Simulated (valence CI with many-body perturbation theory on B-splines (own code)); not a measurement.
# E1 transitions of Lv111+

Calculated by relativistic CI+MBPT: three valence electrons over a frozen Dirac-Fock core [He], a basis of 11 s, 11 p, 10 d, 8 f, 5 g, 2 h functions for each j, with the one-electron correlation potential Σ1, the two-electron term Σ2, the three-electron term Σ3, Breit, model QED; selected CI, second order for the rest, scaled by the run's own slope (own B-spline code, finite nucleus).

The last digits are not significant, and no measured levels were compared; by estimate large intervals hold to a few tenths of a per cent, small ones and those within an open d or f shell to about a per cent. The start configuration was taken from a lighter ion of the sequence.

Lines 1 to 50 of 600 in falling wavelength, among levels below 54558 eV, chosen from the strongest by gf and those to the six lowest levels. Wavelengths and rates use the calculated energies. Electric multipoles are in the length gauge, E1 and E2 with the static RPA response of the core. Weak lines are less certain than strong ones. Lines between different terms over intervals too small for the method are left out, as are lines whose strength nearly cancels. Where a level lies close to another of its J and parity, the split of strength between their lines is uncertain. The highest levels of a list are the least certain.

Levels are named by their leading jj configuration (3d3/2^4 stands for four electrons in 3d with j = 3/2), which in mixed levels can hold well under half, so a name can repeat and another be missing. Letters in brackets count levels of one name in rising energy.

| λ vac (nm) | Upper | Lower | A (s⁻¹) | log gf | Branch % |
| --- | --- | --- | --- | --- | --- |
| 51.33 | (2s^2 6g9/2) J=9/2 | (2s^2 6f7/2) J=7/2 | 7.88e+08 | -0.51 | 0.0 |
| 25.60 | (2s 2p1/2 5g9/2) J=11/2 | (2s 2p1/2 5f7/2) J=9/2 | 2.13e+09 | -0.60 | 0.0 |
| 25.55 | (2s^2 6g7/2) J=7/2 | (2s^2 6f5/2) J=5/2 | 6.28e+09 | -0.31 | 0.0 |
| 22.56 | (2s^2 6f7/2) J=7/2 | (2s^2 6d5/2) J=5/2 | 1.20e+10 | -0.14 | 0.0 |
| 15.22 | (2s 2p1/2 5g7/2) J=7/2 [b] | (2s 2p1/2 5f5/2) J=5/2 [b] | 8.91e+09 | -0.61 | 0.0 |
| 15.21 | (2p1/2^2 5g7/2) J=7/2 | (2p1/2^2 5f5/2) J=5/2 | 9.73e+09 | -0.57 | 0.0 |
| 15.15 | (2s 2p1/2 5g7/2) J=7/2 [a] | (2s 2p1/2 5f5/2) J=5/2 [a] | 9.84e+09 | -0.57 | 0.0 |
| 15.08 | (2s^2 5g7/2) J=7/2 | (2s^2 5f5/2) J=5/2 | 9.98e+09 | -0.57 | 0.0 |
| 14.97 | (2s 2p1/2 5g7/2) J=9/2 | (2s 2p1/2 5f5/2) J=7/2 | 1.02e+10 | -0.46 | 0.0 |
| 14.60 | (2p1/2^2 5f7/2) J=7/2 | (2p1/2^2 5d5/2) J=5/2 | 1.94e+10 | -0.30 | 0.0 |
| 14.39 | (2s 2p1/2 5f7/2) J=5/2 | (2s 2p1/2 5d5/2) J=3/2 | 1.80e+10 | -0.47 | 0.0 |
| 14.38 | (2s 2p1/2 5f7/2) J=7/2 [b] | (2s 2p1/2 5d5/2) J=5/2 [b] | 1.86e+10 | -0.33 | 0.0 |
| 14.32 | (2s 2p1/2 5f7/2) J=7/2 [a] | (2s 2p1/2 5d5/2) J=5/2 [a] | 2.06e+10 | -0.30 | 0.0 |
| 14.28 | (2s 2p1/2 5f7/2) J=9/2 | (2s 2p1/2 5d5/2) J=7/2 | 2.07e+10 | -0.20 | 0.0 |
| 14.02 | (2s^2 5f7/2) J=7/2 | (2s^2 5d5/2) J=5/2 | 2.18e+10 | -0.29 | 0.0 |
| 11.79 | (2s 2p1/2 6f5/2) J=5/2 | (2s 2p1/2 6d3/2) J=3/2 [a] | 5.04e+10 | -0.20 | 0.0 |
| 11.65 | (2s^2 6f5/2) J=5/2 | (2s^2 6d3/2) J=3/2 | 8.19e+10 | 0.00 | 0.0 |
| 11.40 | (2p1/2 2p3/2 3d5/2) J=5/2 [a] | (2s 2p1/2 6d3/2) J=3/2 [a] | 3.27e+10 | -0.42 | 0.0 |
| 11.12 | (2s 2p1/2 6d5/2) J=7/2 | (2s 2p1/2 6p3/2) J=5/2 | 1.15e+11 | 0.23 | 0.0 |
| 11.09 | (2s 2p1/2 6d5/2) J=5/2 [a] | (2s 2p1/2 6p3/2) J=3/2 [a] | 1.16e+11 | 0.11 | 0.0 |
| 11.07 | (2s 2p1/2 6d5/2) J=5/2 [b] | (2s 2p1/2 6p3/2) J=3/2 [b] | 9.81e+10 | 0.03 | 0.0 |
| 11.00 | (2s^2 6d5/2) J=5/2 | (2s^2 6p3/2) J=3/2 | 1.18e+11 | 0.11 | 0.0 |
| 7.571 | (2p1/2^2 4f7/2) J=7/2 | (2p1/2^2 4d5/2) J=5/2 | 3.90e+10 | -0.57 | 0.0 |
| 7.503 | (2s 2p1/2 4f7/2) J=7/2 [b] | (2s 2p1/2 4d5/2) J=5/2 [b] | 3.64e+10 | -0.61 | 0.0 |
| 7.392 | (2s 2p1/2 4f7/2) J=7/2 [a] | (2s 2p1/2 4d5/2) J=5/2 [a] | 4.14e+10 | -0.57 | 0.0 |
| 7.305 | (2s 2p1/2 4f7/2) J=9/2 | (2s 2p1/2 4d5/2) J=7/2 | 4.34e+10 | -0.46 | 0.0 |
| 7.277 | (2s^2 4f7/2) J=7/2 | (2s^2 4d5/2) J=5/2 | 4.36e+10 | -0.56 | 0.0 |
| 6.755 | (2s 2p1/2 5f5/2) J=3/2 | (2s 2p1/2 5d3/2) J=1/2 | 1.35e+11 | -0.43 | 0.0 |
| 6.741 | (2s 2p1/2 5f5/2) J=5/2 [b] | (2s 2p1/2 5d3/2) J=3/2 [b] | 1.50e+11 | -0.21 | 0.0 |
| 6.723 | (2p1/2^2 5f5/2) J=5/2 | (2p1/2^2 5d3/2) J=3/2 | 1.84e+11 | -0.13 | 0.0 |
| 6.684 | (2s 2p1/2 5f5/2) J=5/2 [a] | (2s 2p1/2 5d3/2) J=3/2 [a] | 1.84e+11 | -0.13 | 0.0 |
| 6.680 | (2s^2 5f5/2) J=5/2 | (2s^2 5d3/2) J=3/2 | 1.86e+11 | -0.13 | 0.0 |
| 6.679 | (2s 2p1/2 5f5/2) J=7/2 | (2s 2p1/2 5d3/2) J=5/2 | 1.87e+11 | 0.00 | 0.0 |
| 6.475 | (2p1/2^2 5d5/2) J=5/2 | (2p1/2^2 5p3/2) J=3/2 | 2.65e+11 | 0.00 | 0.0 |
| 6.439 | (2s 2p1/2 5d5/2) J=7/2 | (2s 2p1/2 5p3/2) J=5/2 | 2.69e+11 | 0.13 | 0.0 |
| 6.413 | (2s 2p1/2 5d5/2) J=5/2 [a] | (2s 2p1/2 5p3/2) J=3/2 [a] | 2.72e+11 | 0.00 | 0.0 |
| 6.407 | (2s 2p1/2 5d5/2) J=5/2 [b] | (2s 2p1/2 5p3/2) J=3/2 [b] | 2.30e+11 | -0.07 | 0.0 |
| 6.400 | (2s 2p1/2 5d5/2) J=3/2 | (2s 2p1/2 5p3/2) J=1/2 | 2.05e+11 | -0.30 | 0.0 |
| 6.362 | (2s^2 5d5/2) J=5/2 | (2s^2 5p3/2) J=3/2 | 2.74e+11 | 0.00 | 0.0 |
| 3.496 | (2p1/2^2 4f5/2) J=5/2 | (2p1/2^2 4d3/2) J=3/2 | 3.67e+11 | -0.39 | 0.0 |
| 3.494 | (2s 2p1/2 4f5/2) J=5/2 [b] | (2s 2p1/2 4d3/2) J=3/2 [b] | 2.99e+11 | -0.48 | 0.0 |
| 3.460 | (2s 2p1/2 4f5/2) J=5/2 [a] | (2s 2p1/2 4d3/2) J=3/2 [a] | 3.67e+11 | -0.40 | 0.0 |
| 3.443 | (2s 2p1/2 4f5/2) J=7/2 | (2s 2p1/2 4d3/2) J=5/2 | 3.79e+11 | -0.27 | 0.0 |
| 3.439 | (2s^2 4f5/2) J=5/2 | (2s^2 4d3/2) J=3/2 | 3.84e+11 | -0.39 | 0.0 |
| 3.310 | (2p1/2^2 4d5/2) J=5/2 | (2p1/2^2 4p3/2) J=3/2 | 7.30e+11 | -0.14 | 0.0 |
| 3.296 | (2s 2p1/2 4d5/2) J=7/2 | (2s 2p1/2 4p3/2) J=5/2 | 7.18e+11 | -0.03 | 0.0 |
| 3.273 | (2s 2p1/2 4d5/2) J=5/2 [a] | (2s 2p1/2 4p3/2) J=3/2 [a] | 7.38e+11 | -0.15 | 0.0 |
| 3.257 | (2s 2p1/2 4d5/2) J=5/2 [b] | (2s 2p1/2 4p3/2) J=3/2 [b] | 6.35e+11 | -0.22 | 0.0 |
| 3.244 | (2s 2p1/2 4d5/2) J=3/2 | (2s 2p1/2 4p3/2) J=1/2 | 5.49e+11 | -0.46 | 0.0 |
| 3.237 | (2s^2 4d5/2) J=5/2 | (2s^2 4p3/2) J=3/2 | 7.69e+11 | -0.14 | 0.0 |

How does gf follow from A for the line at 6.475 nm?

gf = 1.4992 × (2J+1)_upper × A / σ², with σ = 1544442 cm⁻¹ and 2J+1 = 6: gf = 1.00.

Cost: the run behind this took 2.7 min of wall time on one thread of Intel Xeon Platinum 8259CL (Skylake/Cascade Lake). The host was shared with other jobs, which can slow a run.
